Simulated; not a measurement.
Reaction (ligand exchange at a Zn–C bond): `[F][Zn][CH2][SeH]` + CH₃SH → `C[S][Zn][F]` + `C[SeH]`

Isolated molecules relaxed with PBE0-D4/def2-TZVP; ΔE leaves out vibrations. CCSD(T)/CBS adds triple-zeta CCSD(T) − MP2 to the extrapolated MP2 energy (def2 sets, frozen cores). This one scheme is used for every species. Functionals use def2-TZVPP. B3LYP here is the variant with VWN-RPA as its local correlation; programs differ in this. HSE06 is defined as in plane-wave codes. For Se outer-core shells are correlated without core-valence functions, which leaves a few kJ/mol of doubt a bond. Scalar relativity is left out up to krypton. Each species was taken in one conformer, which may not be the lowest.

| level | ΔE (kcal/mol) | difference from CCSD(T)/CBS |
| --- | --- | --- |
| LDA (SPW92) | -19.1 | 2.1 |
| PBE-D4 | -20.4 | 0.8 |
| revPBE-D4 | -20.5 | 0.7 |
| r2SCAN-D4 | -21.5 | -0.3 |
| B97M-V | -21.6 | -0.4 |
| PBE0-D4 | -21.2 | 0.0 |
| r2SCANh-D4 | -21.7 | -0.5 |
| HSE06-D4 | -21.3 | -0.1 |
| BHLYP-D4 | -22.3 | -1.1 |
| CAM-B3LYP-D4 | -20.7 | 0.5 |
| ωB97X-V | -20.8 | 0.4 |
| ωB97M-V | -20.5 | 0.7 |
| B2PLYP | -20.8 | 0.4 |
| PBE-QIDH | -21.1 | 0.1 |
| PBE | -20.4 | 0.8 |
| revPBE | -20.7 | 0.5 |
| BLYP | -20.7 | 0.5 |
| r2SCAN | -21.5 | -0.3 |
| PBE0 | -21.3 | -0.1 |
| B3LYP | -21.3 | -0.1 |
| r2SCANh | -21.7 | -0.5 |
| r2SCAN0 | -22.0 | -0.8 |
| HSE06 | -21.3 | -0.1 |
| BHLYP | -22.4 | -1.2 |
| CAM-B3LYP | -20.8 | 0.4 |
| LC-ωPBE | -20.4 | 0.8 |
| HF/def2-SVP | -24.2 | -3.0 |
| MP2/def2-SVP | -19.4 | 1.8 |
| CCSD(T)/def2-SVP | -19.5 | 1.7 |
| HF/def2-TZVPP | -24.8 | -3.6 |
| MP2/def2-TZVPP | -19.5 | 1.7 |
| SCS-MP2/def2-TZVPP | -19.8 | 1.4 |
| CCSD/def2-TZVPP | -20.1 | 1.1 |
| CCSD(T)/def2-TZVPP | -19.6 | 1.6 |
| HF/def2-QZVPP | -25.2 | -4.0 |
| MP2/def2-QZVPP | -20.5 | 0.7 |
| SCS-MP2/def2-QZVPP | -20.9 | 0.3 |
| HF/CBS(def2) | -25.3 | -4.1 |
| MP2/CBS(def2) | -21.1 | 0.1 |
| CCSD/CBS(def2) | -21.6 | -0.4 |
| CCSD(T)/CBS | -21.2 | 0 |

Largest T1 diagnostic among the species: 0.015.

At CCSD(T), def2-SVP lies +1.7 kcal/mol from the extrapolated value and def2-TZVPP +1.6 kcal/mol. In def2-TZVPP, CCSD(T) changes the Hartree–Fock value by +5.1 kcal/mol (the triples alone add +0.4 kcal/mol) and MP2 changes it by +5.3 kcal/mol.

CCSD(T)/CBS has its own doubt, a few kJ/mol and more with outer-core shells, so smaller differences from it don't rank the levels.

Wall-clock times of runs on species here (6 to 7 atoms): CCSD(T)/def2-SVP single point (2 runs), 0.2 to 1.3 s each on 2 to 4 threads; LC-wPBE/def2-TZVPP single point (3 runs), 0.4 to 2.9 s each on 4 threads; B3LYP-D4/def2-TZVPP single point (4 runs), 0.5 to 4.4 s each on 2 to 4 threads; wB97X-V/def2-TZVPP single point (4 runs), 0.9 to 7 s each on 2 to 4 threads; MP2/def2-QZVPP single point, 9.5 s on 2 threads; PBE0-D4/def2-TZVP vibrational analysis (4 runs), 7.5 s to 2.5 min each on 2 to 4 threads. They ran on Arm Neoverse V2 or Intel Xeon 6975P-C (where recorded). Some hosts were shared with other jobs. The program was a development build.
